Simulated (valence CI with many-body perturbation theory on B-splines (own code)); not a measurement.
Energy levels of Md96+

Calculated by configuration interaction combined with many-body perturbation theory (CI+MBPT): three valence electrons over a frozen Dirac-Fock core [He], radial functions for each j: 11 s, 11 p, 10 d, 8 f, 5 g, 2 h, with the one-electron correlation potential Σ1, the two-electron term Σ2, the three-electron term Σ3, Breit, model QED; selected CI, second order for the rest, scaled by the run's own slope (own B-spline code, finite nucleus).

No measured spectrum was set against this ion. As an estimate, large intervals hold to a few tenths of a per cent, small ones and those within an open d or f shell to about a per cent.

Levels 1 to 45 of 195, with energies above the lowest level, (2s^2 2p1/2) J=1/2. "Leading %" is the weight of the configuration and term that name the level; weights of strongly mixed levels are sums over their largest components and can fall short, so below about 35 % the name and the second component can differ from the true leading terms, or belong to a minority configuration. In the jj column 3d3/2^4 stands for four electrons in 3d with j = 3/2.

| No. | Configuration | Term | J | E (× 10³ cm⁻¹) | Leading % | Second component | Leading jj | g |
| --- | --- | --- | --- | --- | --- | --- | --- | --- |
| 1 | 2s2.2p | 2P° | 1/2 | 0.00 | 100 |  | 2s^2 2p1/2 (100 %) | 0.558 |
| 2 | 2s.2p2 | 4P | 1/2 | 3858.6 | 46 | 33 % 2s.2p2 2S | 2s 2p1/2^2 (100 %) | 1.922 |
| 3 | 2s2.2p | 2P° | 3/2 | 52755 | 99 |  | 2s^2 2p3/2 (99 %) | 1.263 |
| 4 | 2s.2p2 | 4P | 3/2 | 55453 | 89 | 8 % 2s.2p2 2D | 2s 2p1/2 2p3/2 (100 %) | 1.575 |
| 5 | 2s.2p2 | 2D | 5/2 | 55784 | 66 | 34 % 2s.2p2 4P | 2s 2p1/2 2p3/2 (100 %) | 1.253 |
| 6 | 2s.2p2 | 2D | 3/2 | 56787 | 60 | 40 % 2s.2p2 2P | 2s 2p1/2 2p3/2 (100 %) | 0.942 |
| 7 | 2s.2p2 | 2P | 1/2 | 56810 | 67 | 33 % 2s.2p2 4P | 2s 2p1/2 2p3/2 (100 %) | 1.275 |
| 8 | 2p3 | 2P° | 3/2 | 60696 | 50 | 27 % 2p3 2D° | 2p1/2^2 2p3/2 (99 %) | 1.268 |
| 9 | 2s.2p2 | 4P | 5/2 | 108380 | 66 | 34 % 2s.2p2 2D | 2s 2p3/2^2 (100 %) | 1.386 |
| 10 | 2s.2p2 | 2S | 1/2 | 109780 | 67 | 21 % 2s.2p2 4P | 2s 2p3/2^2 (100 %) | 1.886 |
| 11 | 2s.2p2 | 2P | 3/2 | 109790 | 57 | 33 % 2s.2p2 2D | 2s 2p3/2^2 (100 %) | 1.136 |
| 12 | 2p3 | 4S° | 3/2 | 112780 | 56 | 44 % 2p3 2D° | 2p1/2 2p3/2^2 (100 %) | 1.404 |
| 13 | 2p3 | 2D° | 5/2 | 112910 | 100 |  | 2p1/2 2p3/2^2 (100 %) | 1.122 |
| 14 | 2p3 | 2P° | 1/2 | 113700 | 100 |  | 2p1/2 2p3/2^2 (100 %) | 0.558 |
| 15 | 2p3 | 2P° | 3/2 | 166170 | 50 | 28 % 2p3 2D° | 2p3/2^3 (100 %) | 1.259 |
| 16 | 2s2.3s | 2S | 1/2 | 186020 | 98 |  | 2s^2 3s (98 %) | 1.958 |
| 17 | 2s2.3p | 2P° | 1/2 | 187210 | 97 |  | 2s^2 3p1/2 (97 %) | 0.629 |
| 18 | 2s.2p.3s | 4P° | 1/2 | 188560 | 86 | 13 % 2s.2p.3s 2P° | 2s 2p1/2 3s (99 %) | 2.342 |
| 19 | 2s.2p.3s | 4P° | 3/2 | 188830 | 57 | 43 % 2s.2p.3s 2P° | 2s 2p1/2 3s (100 %) | 1.475 |
| 20 | 2s.2p.3s | 2P° | 1/2 | 189310 | 96 |  | 2s 2p1/2 3s (99 %) | 0.600 |
| 21 | 2s.2p.3p | 4D | 1/2 | 189550 | 72 | 22 % 2s.2p.3p 2P | 2s 2p1/2 3p1/2 (100 %) | 0.214 |
| 22 | 2s.2p.3p | 4D | 3/2 | 189810 | 38 | 36 % 2s.2p.3p 2D | 2s 2p1/2 3p1/2 (100 %) | 1.030 |
| 23 | 2s.2p.3p | 4P | 1/2 | 190540 | 44 | 32 % 2s.2p.3p 2S | 2s 2p1/2 3p1/2 (99 %) | 1.846 |
| 24 | 2p2.3s | 4P | 1/2 | 193030 | 44 | 32 % 2p2.3s 2S | 2p1/2^2 3s (98 %) | 1.960 |
| 25 | 2p2.3p | 2P° | 1/2 | 193920 | 47 | 37 % 2p2.3p 4D° | 2p1/2^2 3p1/2 (98 %) | 0.621 |
| 26 | 2s2.3p | 2P° | 3/2 | 202800 | 99 |  | 2s^2 3p3/2 (99 %) | 1.303 |
| 27 | 2s2.3d | 2D | 3/2 | 203450 | 98 |  | 2s^2 3d3/2 (98 %) | 0.769 |
| 28 | 2s.2p.3p | 4P | 3/2 | 205330 | 32 | 26 % 2s.2p.3p 4D | 2s 2p1/2 3p3/2 (100 %) | 1.375 |
| 29 | 2s.2p.3p | 2D | 5/2 | 205620 | 43 | 40 % 2s.2p.3p 4D | 2s 2p1/2 3p3/2 (99 %) | 1.275 |
| 30 | 2s.2p.3p | 2D | 3/2 | 205710 | 42 | 26 % 2s.2p.3p 2P | 2s 2p1/2 3p3/2 (100 %) | 1.211 |
| 31 | 2s.2p.3p | 2P | 1/2 | 205740 | 45 | 22 % 2s.2p.3p 2S | 2s 2p1/2 3p3/2 (100 %) | 1.347 |
| 32 | 2s.2p.3d | 4F° | 3/2 | 205880 | 66 | 15 % 2s.2p.3d 2D° | 2s 2p1/2 3d3/2 (100 %) | 0.582 |
| 33 | 2s.2p.3d | 2F° | 5/2 | 206170 | 39 | 36 % 2s.2p.3d 4F° | 2s 2p1/2 3d3/2 (100 %) | 0.958 |
| 34 | 2s.2p.3d | 2P° | 3/2 | 206340 | 30 | 26 % 2s.2p.3d 2D° | 2s 2p1/2 3d3/2 (100 %) | 1.084 |
| 35 | 2s.2p.3d | 4D° | 1/2 | 206380 | 51 | 43 % 2s.2p.3d 2P° | 2s 2p1/2 3d3/2 (100 %) | 0.457 |
| 36 | 2s2.3d | 2D | 5/2 | 207040 | 98 |  | 2s^2 3d5/2 (98 %) | 1.172 |
| 37 | 2s.2p.3d | 4P° | 5/2 | 209510 | 32 | 31 % 2s.2p.3d 4D° | 2s 2p1/2 3d5/2 (100 %) | 1.280 |
| 38 | 2p2.3p | 2P° | 3/2 | 209610 | 27 | 16 % 2p2.3p 4D° | 2p1/2^2 3p3/2 (82 %) | 1.272 |
| 39 | 2s.2p.3d | 2F° | 7/2 | 209790 | 43 | 34 % 2s.2p.3d 4F° | 2s 2p1/2 3d5/2 (100 %) | 1.189 |
| 40 | 2s.2p.3d | 2F° | 5/2 | 209920 | 43 | 28 % 2s.2p.3d 2D° | 2s 2p1/2 3d5/2 (100 %) | 1.066 |
| 41 | 2s.2p.3d | 2P° | 3/2 | 210040 | 33 | 24 % 2s.2p.3d 2D° | 2s 2p1/2 3d5/2 (83 %) | 1.171 |
| 42 | 2p2.3d | 2D | 3/2 | 210180 | 44 | 31 % 2p2.3d 4F | 2p1/2^2 3d3/2 (99 %) | 0.768 |
| 43 | 2p2.3d | 2D | 5/2 | 213830 | 38 | 17 % 2p2.3d 4D | 2p1/2^2 3d5/2 (99 %) | 1.172 |
| 44 | 2s.2p.3s | 4P° | 5/2 | 241530 | 100 |  | 2s 2p3/2 3s (100 %) | 1.528 |
| 45 | 2s.2p.3s | 2P° | 3/2 | 241900 | 74 | 26 % 2s.2p.3s 4P° | 2s 2p3/2 3s (100 %) | 1.351 |

The ionisation energy to 2s2 1S_0 of the next ion comes out as 40133 eV (NIST: 40100 ± 400 eV (theoretical)). All 195 levels together are meant to be complete up to 291410 × 10³ cm⁻¹.

The calculation behind this took 71 s on one thread of Arm Neoverse V2. The host was shared with other jobs.
